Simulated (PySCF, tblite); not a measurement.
Isomers of C4H10N2SSi. Computed values, GFN2-xTB/tblite, gas phase, harmonic and unscaled. Errors from tens to a few hundred cm⁻¹ against measured bands are possible. Modes of hydrogen on silicon and sulfur can be 10 to 20 % off. One conformer each.

Electronic energies: PBE0/pcSseg-1 single points on the GFN2-xTB geometries (PySCF, gas phase).

| SMILES | electronic energy, lowest = 0 (kcal/mol) |
| --- | --- |
| C[C@@H](CC#N)N[SiH2]S | 0.0 |
| [H]/N=C(/CCS[SiH3])N=C | 37.0 |
| [H]/N=C(\C=N\[H])CCS[SiH3] | 33.5 |

Question: How do GFN2-xTB zero-point energies change the relative energies?

Answer: 
```
                    SMILES  ZPE (kcal/mol)  of it from modes above 1550 cm⁻¹  electronic (kcal/mol)  with ZPE, lowest = 0 (kcal/mol)  lowest mode (cm⁻¹)  rings
     C[C@@H](CC#N)N[SiH2]S            83.5                              44.1                    0.0                              0.0                  40      0
[H]/N=C(\C=N\[H])CCS[SiH3]            83.5                              45.4                   33.5                             33.5                  27      0
    [H]/N=C(/CCS[SiH3])N=C            83.2                              45.2                   37.0                             36.6                  43      0
```

The zero-point energies span 0.3 kcal/mol, from `[H]/N=C(/CCS[SiH3])N=C` to `C[C@@H](CC#N)N[SiH2]S`. The order is unchanged.

Question: And how do the electronic energies of GFN2-xTB itself compare?

Answer: `C[C@@H](CC#N)N[SiH2]S` 0.0; `[H]/N=C(\C=N\[H])CCS[SiH3]` 35.2; `[H]/N=C(/CCS[SiH3])N=C` 25.0 kcal/mol, lowest = 0. Against the energies above, taken from the same isomer `C[C@@H](CC#N)N[SiH2]S`, the largest difference is 12.0 kcal/mol.

Question: What do entropy and thermal enthalpy add at 298.15 K and 1 bar (rigid rotor, harmonic oscillator, one conformer each)?

Answer: 
```json
{"SMILES": "C[C@@H](CC#N)N[SiH2]S", "point group": "C1", "symmetry number": "1", "S (cal/(mol K))": "107.7", "H − H(0) (kcal/mol)": "7.81", "ZPE + H − H(0) − TS (kcal/mol)": "59.2"}
{"SMILES": "[H]/N=C(\\C=N\\[H])CCS[SiH3]", "point group": "C1", "symmetry number": "1", "S (cal/(mol K))": "103.1", "H − H(0) (kcal/mol)": "7.25", "ZPE + H − H(0) − TS (kcal/mol)": "60.0"}
{"SMILES": "[H]/N=C(/CCS[SiH3])N=C", "point group": "C1", "symmetry number": "1", "S (cal/(mol K))": "102.7", "H − H(0) (kcal/mol)": "7.31", "ZPE + H − H(0) − TS (kcal/mol)": "59.9"}
```

Wall-clock times with 18 atoms in the input: PBE0/pcSseg-1 NMR shielding in PySCF (3 runs), 34 to 66 s each. They ran on one thread of Arm Neoverse N1 or Intel Xeon Platinum 8488C. Each time covers all that its run computed. The hosts were shared, so the times are rough.
